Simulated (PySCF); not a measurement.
Species: [W(vinyl)(CO)5]-, C₇H₃O₅W (charge -1 and singlet state).
Cartesian coordinates in Å at the PBE0-D3(BJ)/def2-SVP level; atoms count from 1:
```
atom  x, y, z in Å
W1    -0.1466    0.1542   -0.6926
C2    -0.1041    0.1161    1.5890
C3     0.6095   -0.6641    2.4187
H4    -0.7580    0.8341    2.1166
H5     1.3069   -1.4303    2.0502
H6     0.5431   -0.5873    3.5163
C7    -0.1621    0.1681   -2.7099
O8    -0.1637    0.1683   -3.8730
C9     1.9037    0.1774   -0.5878
O10    3.0518    0.1832   -0.4901
C11   -2.1933    0.1244   -0.5886
O12   -3.3451    0.1081   -0.5128
C13   -0.1727    2.2003   -0.5872
O14   -0.1916    3.3517   -0.5068
C15   -0.1184   -1.8952   -0.5873
O16   -0.0940   -3.0430   -0.4882
```

The closed-shell ground state was solved at several levels (PySCF, density fitting, gas phase). Atoms past krypton carry effective core potentials; spin–orbit coupling is left out. The geometry's basis has no diffuse functions, a weakness for an anion. No diffuse functions stand in pcSseg-1 (def2-TZVP on W), which bears on an anion's orbital energies.

```
                         level  basis functions  HOMO (eV)  LUMO (eV)  gap (eV)
                PBE0/def2-SVPD              314      -2.07       2.31      4.38
PBE0/pcSseg-1 (def2-TZVP on W)              259      -1.90       2.48      4.38
```

Task: Estimate the row for B3LYP/pcSseg-1 (def2-TZVP on W), a basis of 259 functions; the other rows only guide the guess.

Result: HOMO -1.71 eV, LUMO 2.29 eV, gap 4.00 eV.

Wall time of the runs with 16 atoms in the input: B3LYP/pcSseg-1 W:def2-TZVP NMR shielding, 69 s; PBE0/pcSseg-1 W:def2-TZVP NMR shielding, 95 s; TDDFT PBE0/def2-SVPD, 2.7 min. They ran on one thread of Arm Neoverse V1. Each time covers all that its run computed. The hosts were shared with other jobs, which can slow a run.
